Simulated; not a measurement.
The numbers below are computed, except where a source is named.
As14+, 19 electrons, occupied as [Ar] 3d0.75 4f0.25 (fractional occupations, a model configuration).

Level of theory: scalar-relativistic Kohn-Sham, r2SCAN, spin-polarised, spherical densities, finite nucleus; open shells are filled with parallel spins first; meta-GGA in the generalised Kohn-Sham scheme; Fermi nuclear charge, rms radius 4.0968 fm (a radial shooting solver on a logarithmic mesh with Libxc functionals).

Energy parts (eV):
| part | energy |
|---|---|
| total | -58952.605 |
| kinetic | 60161.641 |
| electron-nucleus | -133051.555 |
| Hartree | 15807.732 |
| exchange-correlation | -1870.423 |

Orbitals (lengths in bohr, moments of r in powers of bohr; r(90%) holds 90 % of the orbital's charge):
\begin{tabular}{lrrr}
orbital & occ. & eigenvalue (eV) & r(90%) \\ \hline
1s up & 1 & -12218.99 & 0.0814 \\
1s down & 1 & -12219.00 & 0.0814 \\
2s up & 1 & -1971.201 & 0.311 \\
2s down & 1 & -1969.443 & 0.311 \\
2p up & 3 & -1785.894 & 0.287 \\
2p down & 3 & -1784.592 & 0.287 \\
3s up & 1 & -594.4780 & 0.783 \\
3s down & 1 & -591.9339 & 0.784 \\
3p up & 3 & -534.4431 & 0.793 \\
3p down & 3 & -531.7611 & 0.794 \\
3d up & 0.75 & -442.9830 & 0.771 \\
3d down & 0 & -439.7866 & 0.771 \\
4f up & 0.25 & -185.2564 & 1.65 \\
4f down & 0 & -178.8480 & 1.67 \\
\end{tabular}

The highest occupied level is 4f up at -185.26 eV. The configuration is held as typed, so some empty levels lie below it. Spin moment in Bohr magnetons: 1. The density falls to 0.001 e/bohr^3 at r = 1.87 bohr. Summed over all electrons, <r^2> = 3.521 bohr^2, which gives a Langevin (diamagnetic) susceptibility term of -2.79 x 10^-6 cm^3/mol. The electron density at the nucleus is 3.608e+04 e/bohr^3 (large components only). The spin density at the nucleus is -0.554 e/bohr^3 (1s 0.008, 2s -2.447, 3s 1.885).

Cost: the calculation behind this took 0.16 s on one thread of Arm Neoverse N1. The host was shared with other jobs.
